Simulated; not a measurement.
A made-up structure of CH$_{4}$F$_{2}$Si, closed shell:

```xyz
8
angstrom
F -0.6700 1.1808 -1.3620
C 0.0458 0.9581 -0.1877
Si -0.0267 -0.8874 0.1981
F 0.7982 -1.1267 1.5502
H -0.6089 -1.0397 1.4843
H -0.4006 1.5615 0.6093
H -1.4265 -1.3199 0.4161
H 0.6069 -1.6723 -0.8866
```

It is relaxed with PBE-D4/def2-SVP and then PBE0-D4/def2-TZVP. Atoms count as bonded within 1.22 times the sum of their covalent radii (H–H: 0.88 Å). The end point is not checked to be a true minimum.

(1) Does its bonding change? (A judgement: the text doesn't fix the answer.)

## Answers

(1) Computed: Yes. Formed: H5–H7; broken: Si3–H5, Si3–H7.

Where it ends: The first stage lowers the energy by 4.65 eV in 26 steps. It ends as a complex of CH₂F₂Si ([F][CH][SiH][F]) + H₂:
| atom | x (Å) | y (Å) | z (Å) |
| --- | --- | --- | --- |
| F1 | -0.3178 | 1.5934 | -1.6977 |
| C2 | 0.0731 | 1.2294 | -0.4572 |
| Si3 | 0.4744 | -0.3802 | -0.0555 |
| F4 | 0.9343 | -0.7300 | 1.4244 |
| H5 | -1.4326 | -2.2814 | 1.8950 |
| H6 | 0.0990 | 2.0577 | 0.2433 |
| H7 | -1.9842 | -2.2708 | 1.3917 |
| H8 | 0.4721 | -1.5636 | -0.9224 |

Labels in which every atom is bracketed show which atoms are joined, not bond orders.

For scale, one of the runs: PBE0-D4/def2-TZVP relaxation, 154 basis functions, launched by `dft run in.yaml --threads 2 --pin off --events-out ev --progress --plain --max-ram 4352MiB`. The run took about 97 s on 2 CPU threads of an Arm Neoverse N1 (shared host).
